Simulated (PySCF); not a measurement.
## C41H44O: Orbital levels and atomic charges

System: C41H44O (nanocrystal C surface).

Cartesian coordinates (Å):
```
  1 C    -2.262   -2.374    0.959
  2 C    -0.484   -4.101    0.987
  3 C    -0.511   -2.323   -0.786
  4 C    -0.489   -2.326    2.727
  5 C    -1.369   -3.222    1.859
  6 C    -0.510    3.031    0.933
  7 C    -2.267    3.131   -0.805
  8 C    -0.501    4.880   -0.771
  9 C    -1.388    4.028   -1.671
 10 C    -1.409    2.170    0.031
 11 C    -0.515    3.159   -2.572
 12 C    -2.288    1.279    0.915
 13 C    -0.533   -0.516    0.942
 14 C    -2.294   -0.534   -0.795
 15 C    -0.526    1.270   -0.860
 16 C    -1.401    0.321   -1.706
 17 C    -1.415   -1.435    0.084
 18 C    -3.175    0.373    0.063
 19 C    -0.548   -0.601   -2.573
 20 C    -0.465    1.234    2.688
 21 C    -1.400    0.409    1.805
 22 C     1.242   -2.288    0.965
 23 C     1.273   -4.083   -0.787
 24 C     3.020   -2.316   -0.798
 25 C     2.149   -3.209   -1.677
 26 C     0.378   -3.208    0.095
 27 C     1.257   -2.346   -2.564
 28 C     1.234    3.075   -0.813
 29 C     2.127    2.199    0.055
 30 C     0.339    2.220   -1.718
 31 C     0.359    3.953    0.079
 32 C     1.265    1.264    0.909
 33 C     3.007   -0.562    0.996
 34 C     1.240   -0.563   -0.816
 35 C     2.138   -1.426    0.080
 36 C     0.362   -1.458   -1.695
 37 C     0.365    0.370    0.035
 38 C     0.377    2.141    1.798
 39 C     1.189   -0.444    2.709
 40 C     2.127    0.375    1.813
 41 C     0.351   -1.398    1.842
 42 O     0.355    0.398    3.488
 43 H    -2.848   -3.027    0.305
 44 H    -2.966   -1.823    1.579
 45 H    -1.100   -4.759    0.368
 46 H     0.158   -4.730    1.609
 47 H    -1.146   -2.965   -1.410
 48 H    -1.091   -1.748    3.428
 49 H     0.189   -2.946    3.321
 50 H    -1.994   -3.852    2.503
 51 H    -1.149    3.639    1.587
 52 H    -2.958    2.590   -1.449
 53 H    -2.864    3.747   -0.127
 54 H    -1.117    5.514   -0.129
 55 H     0.137    5.530   -1.376
 56 H    -2.022    4.676   -2.288
 57 H    -1.133    2.592   -3.268
 58 H     0.146    3.797   -3.166
 59 H    -2.918    1.915    1.551
 60 H    -2.936   -1.164   -1.425
 61 H    -2.052    0.902   -2.366
 62 H    -3.827   -0.219    0.707
 63 H    -3.828    0.966   -0.577
 64 H    -1.206   -1.255   -3.154
 65 H     0.044   -0.024   -3.286
 66 H    -1.040    1.827    3.410
 67 H    -2.044   -0.179    2.463
 68 H     1.872   -2.904    1.618
 69 H     1.898   -4.718   -0.156
 70 H     0.649   -4.734   -1.405
 71 H     3.662   -2.933   -0.165
 72 H     3.666   -1.693   -1.423
 73 H     2.787   -3.843   -2.304
 74 H     0.637   -2.983   -3.199
 75 H     1.872   -1.720   -3.216
 76 H     1.864    3.715   -1.445
 77 H     2.727    2.830    0.718
 78 H     2.819    1.644   -0.576
 79 H     0.981    1.643   -2.388
 80 H     1.000    4.554    0.736
 81 H     3.732    0.007    0.413
 82 H     3.571   -1.211    1.672
 83 H     1.885    0.024   -1.474
 84 H     1.014    2.766    2.437
 85 H     1.771   -1.009    3.447
 86 H     2.752    1.012    2.451
```

Method: wB97X-D/6-31G*, gas phase, PySCF, fitting set def2-universal-JFIT up to Ne and JKFIT beyond, grid level 1.

Problem. Give the orbital energies near the gap.

Solution. 
```
orbital     eV
 HOMO-4  -8.93
 HOMO-3  -8.75
 HOMO-2  -8.32
 HOMO-1  -8.17
   HOMO  -7.92
   LUMO   3.68
 LUMO+1   4.19
 LUMO+2   4.29
 LUMO+3   4.50
```

Problem. Give the partial charges of the non-hydrogen atoms.

Solution. 
```
atom  Mulliken    IAO  Hirshfeld
  C1     -0.32  -0.25      -0.06
  C2     -0.30  -0.25      -0.06
  C3     -0.14  -0.12      -0.03
  C4     -0.32  -0.25      -0.07
  C5     -0.13  -0.10      -0.02
  C6     -0.14  -0.11      -0.03
  C7     -0.32  -0.25      -0.06
  C8     -0.30  -0.25      -0.06
  C9     -0.13  -0.10      -0.02
 C10      0.03   0.02       0.01
 C11     -0.31  -0.25      -0.06
 C12     -0.13  -0.11      -0.02
 C13     -0.02   0.00       0.00
 C14     -0.13  -0.11      -0.02
 C15      0.04   0.01       0.01
 C16     -0.15  -0.11      -0.02
 C17      0.04   0.02       0.01
 C18     -0.32  -0.25      -0.06
 C19     -0.31  -0.25      -0.06
 C20      0.13   0.09       0.04
 C21     -0.16  -0.13      -0.04
 C22     -0.15  -0.12      -0.03
 C23     -0.30  -0.25      -0.06
 C24     -0.30  -0.25      -0.06
 C25     -0.13  -0.10      -0.02
 C26      0.04   0.03       0.02
 C27     -0.30  -0.25      -0.06
 C28     -0.13  -0.10      -0.02
 C29     -0.32  -0.25      -0.07
 C30     -0.15  -0.11      -0.02
 C31     -0.13  -0.10      -0.02
 C32      0.01   0.02       0.01
 C33     -0.32  -0.25      -0.06
 C34     -0.15  -0.12      -0.03
 C35      0.04   0.03       0.01
 C36      0.04   0.03       0.01
 C37      0.01   0.00       0.00
 C38     -0.15  -0.13      -0.04
 C39      0.11   0.08       0.04
 C40     -0.14  -0.12      -0.03
 C41      0.02   0.00       0.00
 O42     -0.52  -0.42      -0.17
```

Cost: the PySCF run behind this (86 atoms in its input) took 7.8 min (wall time) on 8 threads of Arm Neoverse N1, with a peak memory of 6.4 GiB. The host was shared with other jobs.
